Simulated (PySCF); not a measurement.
Compound: C₃H₈GeSi.
Structure used (GFN2-xTB), in Å, numbered top down from 1:
```xyz
13
C3H8GeSi angstrom
C      3.0227   -0.7105    0.2057
C      1.7266   -0.0785    0.0750
C      0.6510    0.4563   -0.0345
Ge    -1.0800    1.2138   -0.1976
Si    -2.7852   -0.3776   -0.0596
H      3.7613   -0.1786   -0.3939
H      2.9686   -1.7440   -0.1366
H      3.3406   -0.6997    1.2484
H     -1.0232    1.9959   -1.4903
H     -1.1142    2.2986    0.8558
H     -4.0339    0.1626   -0.5989
H     -2.4273   -1.5725   -0.8243
H     -3.0114   -0.7654    1.3331
```

Jobs on this species (13 atoms, 72 electrons) with PySCF (density fitting). Hardware of each: one thread, AMD EPYC 9R14 (x86_64), no GPU, on a shared host. The host was shared with other jobs, so the times are rough. Peak memory is the resident size of the whole Python process, interpreter and libraries included.

```tsv
level and settings	work	basis functions	SCF cycles	wall time	peak memory
PBE0/Sadlej pVTZ, IEF-PCM chloroform, grid level 4, damping 0.3 at the start, DIIS from the seventh cycle	6 singlets by TDA, 2 Tamm–Dancoff triplets, polarisability	240	?	?	?
PBE0/pcSseg-0, start guess huckel, energy threshold 1e-11 Eh	25 singlets by full TDDFT, polarisability	81	?	?	?
CAM-B3LYP/STO-3G	shieldings, charges and field gradients	50	11	4.5 s	0.35 GiB
KT2/def2-TZVP, grid level 3	shieldings	226	13	33 s	0.81 GiB
```

Task: Fill in the missing figures.

Result: 
- PBE0/Sadlej pVTZ, IEF-PCM chloroform, grid level 4, damping 0.3 at the start, DIIS from the seventh cycle; 6 singlets by TDA, 2 Tamm–Dancoff triplets, polarisability: 41 s, 1.1 GiB, 13 SCF cycles
- PBE0/pcSseg-0, start guess huckel, energy threshold 1e-11 Eh; 25 singlets by full TDDFT, polarisability: 6.8 s, 0.47 GiB, 14 SCF cycles

Task: What do all jobs in the table cost together?

Result: About 85 s; the longest takes about 48 % of that, and about 9.1 times as long as the shortest.
